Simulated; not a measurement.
Reaction (atomization): `C=C[SiH2][O]`• → 2 C• + 5 H• + O• + Si•

Isolated molecules relaxed with PBE0-D4/def2-TZVP; ΔE leaves out vibrations. CBS: MP2 limit from def2 TZ/QZ plus the TZ coupled-cluster correction, frozen cores. This one scheme is used for every species, atoms too. DFT in def2-TZVPP. No spin–orbit coupling; open shells (•) take unrestricted orbitals. Spin–orbit coupling would lower the free atoms: a little for C, O, Si. One conformer a species, not always the lowest.

`C=C[SiH2][O]`•:

Z-matrix (Å, degrees):
```
Si
C 1 1.850
O 1 1.656 2 114.2
H 1 1.497 2 112.9 3 110.8
H 1 1.488 2 108.2 3 -126.5
C 2 1.331 1 120.8 3 125.0
H 2 1.088 1 120.1 3 -55.1
H 6 1.087 2 122.4 1 179.3
H 6 1.087 2 121.6 1 -0.7
```

(1) What is ΔE at CCSD(T)/CBS? (An estimate is asked.)

(2) What do these levels give: r2SCAN0-D4, BLYP, r2SCAN, LC-ωPBE, HF/def2-TZVPP, HF/CBS(def2)? (Estimate.)

(3) What do rigid-rotor, harmonic-oscillator terms from PBE0-D4/def2-TZVP frequencies (298.15 K, 1 bar) make of the CCSD(T)/CBS value? (Estimate.)

Largest T1 diagnostic among the species: 0.018.

Answers

(1) The calculation gave: +3295.9 kJ/mol.

(2) Computed: r2SCAN0-D4 3268.3, BLYP 3279.9, r2SCAN 3318.5, LC-ωPBE 3280.8, HF/def2-TZVPP 2458.2, HF/CBS(def2) 2465.0 kJ/mol.

(3) The calculation gave: ΔZPE = -160.7 kJ/mol, ΔH = +3173.9 kJ/mol, ΔS = 905 J/(mol·K), ΔG = +2903.9 kJ/mol. Open shells count their whole term as degenerate.

At CCSD(T), def2-SVP lies −195.1 kJ/mol from the extrapolated value and def2-TZVPP −84.4 kJ/mol: correlation converges slowly with the basis, and small sets miss more of it in the bonded molecule than in its fragments. The D4 term adds +25.1 kJ/mol with B3LYP and +13.0 kJ/mol with PBE0; it sums over pairs of atoms, weighted by their polarisabilities, and B3LYP, whose exchange is more repulsive, gets the larger term. In def2-TZVPP, CCSD(T) changes the Hartree–Fock value by +753.3 kJ/mol (the triples alone add +45.3 kJ/mol) and MP2 changes it by +780.5 kJ/mol; breaking electron pairs costs correlation energy, which Hartree–Fock lacks.

B3LYP here is the variant with VWN-RPA as its local correlation; programs differ in this.

For atomizations the MP2-based limit and the directly extrapolated one differ by several kJ/mol either way, and by 10 to 25 for some Ge, Se and Sn compounds, so smaller differences from it don't rank the levels.

Wall times of runs on species here (9 atoms): LC-wPBE/def2-TZVPP single point, 7.5 s; CCSD(T)/def2-SVP single point, 8.5 s; PBE0-D4/def2-TZVPP single point, 8.5 s; PBE0-D4/def2-TZVP vibrational analysis, 92 s; PBE0-D4/def2-TZVP relaxation, 1.7 min; CCSD(T)/def2-TZVPP single point, 3.3 min. They ran on 4 threads of Arm Neoverse V1. The hosts were shared, and the program was a development build.
